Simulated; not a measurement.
`CO[Si](F)(Cl)Cl` + H₂O → `O[Si](F)(Cl)Cl` + CH₃OH at 400 K and 1 bar (formal hydrolysis of the Si–O bond).

Calculated with an electronic-structure code (gas phase, PBE0-D4/def2-TZVP geometries, no zero-point term in ΔE). CBS: MP2 limit from def2 TZ/QZ plus the TZ coupled-cluster correction, frozen cores. This one scheme is used for every species. Each species was taken in one conformer, which may not be the lowest.

```csv
species,CCSD(T)/CBS energy (Eh),H − E (kJ/mol),S (J/(mol·K))
`CO[Si](F)(Cl)Cl`,-1423.67729,166.4,415.5
H₂O,-76.37941,69.8,198.6
`O[Si](F)(Cl)Cl`,-1384.43664,84.5,369.3
CH₃OH,-115.61712,151.2,252.6
```

H − E and S are ideal-gas, rigid-rotor, harmonic terms from PBE0-D4/def2-TZVP, for one conformer and one mirror image of each species. 1 Eh = 2625.50 kJ/mol, R = 8.31446 J/(mol·K).

Q: By hand: ΔE, ΔH, ΔS and ΔG.

A: ΔE = (-1384.43664) + (-115.61712) − (-1423.67729) − (-76.37941) = 0.00294 Eh = 7.7 kJ/mol. Δ(H − E) = 84.5 + 151.2 − 166.4 − 69.8 = -0.5, so ΔH = 7.2 kJ/mol. ΔS = 369.3 + 252.6 − 415.5 − 198.6 = 7.8 J/(mol·K). ΔG = 7.2 − 400 × (7.8)/1000 = 4.1 kJ/mol.

Q: By hand: the equilibrium constant, and the temperature at which ΔG would vanish if ΔH and ΔS stayed fixed.

A: log₁₀ K = −ΔG/(RT ln 10) = -0.5. ΔG = 0 at ΔH/ΔS = 923 K, though so small a ΔH makes that figure unsure.

TΔS isn't small against ΔH here. The sign of ΔG lies within the doubt. A doubt of 5 kJ/mol in ΔE shifts log₁₀ K by 0.7 here. Other conformers and mirror images would add mixing entropy, several J/(mol·K) or more a flexible species. Modes under 60 cm⁻¹, often nearly free rotors, make the harmonic entropy too high. These are equilibria of isolated gas molecules and say nothing of rates. Largest T1 diagnostic: 0.010 (customary marks: 0.02 for closed shells, 0.045 for open ones).

Wall times of runs on species here (3 to 9 atoms): PBE0-D4/def2-TZVP relaxation (4 runs), 0.8 to 54 s each; PBE0-D4/def2-TZVP vibrational analysis (4 runs), 0.8 s to 1.9 min each. They ran on 2 to 4 threads (processor not recorded). The program was a development build.
